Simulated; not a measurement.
Species: Zn2 (charge 0, singlet). SMILES: [Zn].[Zn]
Coordinates optimised at B3LYP-D3(BJ)/def2-TZVP:
```xyz
2

Zn     0.0000     0.0000    -1.7099
Zn     0.0000     0.0000     1.7099
```
Charge 0, spin multiplicity 1.

Wanted: atomisation energy, in kcal/mol. Terms: spin-orbit terms left out; non-relativistic; atomisation electronic, to ground-state atoms; LANL2DZ with its own core potentials from Na on. Ab initio and DFT rows: single points at B3LYP-D3(BJ) geometries.

```csv
species,coefficient,"E at B3LYP/LANL2DZ, Eh","E at wB97M-V/def2-TZVPD, Eh"
[Zn].[Zn],-1,-131.19059,-3558.59612
Zn atom,+2,-65.59581,-1779.29756
```

 1 Eh = 627.5095 kcal/mol.

Q: Work the quantity out at each level.

A: 
- B3LYP/LANL2DZ: the sum of coefficient times E is -0.00103 Eh, or -0.65 kcal/mol. Result: -0.6 kcal/mol.
- wB97M-V/def2-TZVPD: the sum of coefficient times E is 0.00100 Eh, or 0.63 kcal/mol. Result: 0.6 kcal/mol.
